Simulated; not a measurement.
Results of a calculation; reference values are marked as such.
Species: Mn2+. Configuration: [Ne] 3s1.75 3p6 3d5 4f0.25 (fractional occupations, a model configuration). Code: a radial shooting solver on a logarithmic mesh with Libxc functionals. Model: non-relativistic Kohn-Sham, exchange-only LDA, spin-polarised, spherical densities, point nucleus; open shells are filled with parallel spins first.

Local quantities along the radius. ELF = 1/(1 + alpha^2) is the electron localisation function; alpha = (tau - tau_W)/tau_unif compares the Pauli kinetic energy density with that of the uniform gas (summed over spins).

```
   r/bohr * ELF (the largest magnitude, 1, reaches the edge; | marks zero)
 0.004947 |                                                      *
 0.006704 |                                                      *
 0.009086 |                                                      *
  0.01222 |                                                      *
  0.01656 |                                                      *
  0.02244 |                                                      *
  0.03041 |                                                     *
  0.04088 |                                                    *
  0.05541 |                                            *
  0.07509 |                       *
   0.1018 |              *
   0.1368 |                          *
   0.1854 |                                          *
   0.2513 |                                            *
   0.3406 |                         *
   0.4579 |         *
   0.6206 |                               *
   0.8411 |                                           *
     1.14 |                                      *
    1.533 |                      *
    2.077 |      *
    2.815 |*
    3.815 *
    5.129 *
    6.952 *
    9.421 *
    12.77 *
    17.17 *
```

On this mesh the ELF has minima near r = 0.10, 0.46 bohr, which separate the shells, and maxima near 0.22 (0.82), 0.84 (0.79).

Self-consistent cycle (total energy in hartree, residual of the potential): 1: -1142.975712, 4e+00; 2: -1144.440818, 2e+00; 3: -1144.913069, 3e-01; 4: -1144.912255, 3e-01; 5: -1144.928765, 5e-02; 6: -1144.929147, 1e-02; 7: -1144.929194, 3e-03; 8: -1144.929196, 5e-04; 9: -1144.929196, 9e-05; 10: -1144.929196, 5e-05; 11: -1144.929196, 9e-07; 12: -1144.929196, 1e-07; 13: -1144.929196, 9e-09; 14: -1144.929196, 5e-09.

Time and hardware: the calculation behind this needed 0.1 s (wall time) on one thread (processor not recorded).
